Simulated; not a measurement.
Cost and result up the ladder for Cu(NCMe)(OMe) (C₃H₆CuNO) (12 atoms). Charge 0, multiplicity 1. Geometry: r2SCAN-D4/def2-SVP.

```xyz
12

C     0.032    0.021    2.137
C     0.336   -0.011    3.550
C    -0.151   -0.020   -3.547
Cu   -0.560    0.083   -0.754
N    -0.213    0.049    0.996
O    -0.994    0.130   -2.463
H    -0.556    0.260    4.136
H     1.141    0.703    3.787
H     0.661   -1.019    3.852
H     0.660    0.745   -3.604
H    -0.719    0.069   -4.500
H     0.362   -1.010   -3.591
```

The program on 4 threads of AMD EPYC 9R14 on a shared host. Times are rough, and most runs start from the orbitals of an earlier one. ωB97M-V/def2-TZVP serves as the yardstick here, not as an exact answer. Differences are given only for rows in sets of like size (and for xTB, whose basis is part of the method), since another set adds its own error. Binding counts from free atoms at the same level (C triplet, Cu doublet, N quartet, O triplet, H doublet; other spins of the atoms weren't run), without zero-point energy or a counterpoise term.

Correlated methods freeze 14 core orbitals. The rows differ in basis, and correlated rows in double-zeta sets carry the largest basis error. No other spin state of charge 0 was run.

Correlated methods converge slowly with the basis, most of all in double-zeta sets.

```
                         level  functions  binding energy per atom (eV)  difference from ωB97M-V/def2-TZVP (eV)                         remarks
              PBE0-D4/def2-SVP        131                          4.08                                       –                               –
             ωB97M-V/def2-TZVP        236                          4.02                                    0.00                               –
           r2SCAN-D4/def2-TZVP        236                          4.05                                    0.03                               –
                 MP2/def2-TZVP        236                          3.99                                   -0.03  test for broken spin undecided
PBE-D4/def2-TZVP (with forces)        236                          4.16                                    0.15                               –
             PBE0-D4/def2-TZVP        236                          4.02                                    0.00                               –
              CCSD(T)/def2-SVP        131                          3.83                                       –  test for broken spin undecided
               PBE-D4/def2-SVP        131                          4.24                                       –                               –
           revPBE-D4/def2-TZVP        236                          4.04                                    0.02                               –
```

(1) Estimate how long each takes.

## Answers

(1) PBE-D4/def2-SVP 0.9 s; PBE0-D4/def2-SVP 1.3 s; revPBE-D4/def2-TZVP 1.7 s; PBE-D4/def2-TZVP (with forces) 2 s; PBE0-D4/def2-TZVP 2.8 s; MP2/def2-TZVP 2.8 s; r2SCAN-D4/def2-TZVP 3.2 s; ωB97M-V/def2-TZVP 6.5 s; CCSD(T)/def2-SVP 13 s. On shared hardware such times vary by a factor of up to 3.
